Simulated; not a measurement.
Valence configurations of neutral mendelevium (all share [Rn]). Calculated with a radial shooting solver on a logarithmic mesh with Libxc functionals: scalar-relativistic Kohn-Sham, PBE, spin-polarised, spherical densities, finite nucleus; open shells are filled with parallel spins first (spin-orbit coupling, left out, can overturn this in heavy ions); Fermi nuclear charge, rms radius 5.89 fm (estimated from 0.836 A^(1/3) + 0.57 fm). Energies are relative to 5f13 7s2; eigenvalues in eV for spin up.

valence,E (eV),moment (Bohr magnetons),e(5f),e(6d),e(7p),e(7s)
5f13 7s2,0.000,1,-5.708,-,-,-4.094
5f12.5 6d0.5 7s2,2.813,2,-8.443,-1.134,-,-4.727
5f13 6d2,6.907,3,-5.884,-1.077,-,-
5f13 6d1 7p1,6.657,3,-7.316,-1.846,-1.950,-
5f13 7p2,6.754,3,-9.295,-,-2.578,-
5f12 7s2 7p1,7.308,3,-13.655,-,-2.141,-6.522
5f13 7s1 7p1,2.973,3,-7.547,-,-1.882,-5.606
5f12 6d1 7s1 7p1,9.553,5,-12.537,-3.173,-2.122,-6.507
5f13 6d1 7s1,3.157,3,-5.736,-0.900,-,-4.676
5f11 6d2 7s2,15.905,5,-15.863,-2.878,-,-5.814

NIST lists [Rn] 5f13 7s2 as the ground configuration; this level of theory agrees among the configurations tried. The energies are those of spherical high-spin densities, not of single terms.

Run times: 10 timed runs behind this needed 0.46 to 0.53 s of wall time each (median 0.49 s), on one thread (processor not recorded).
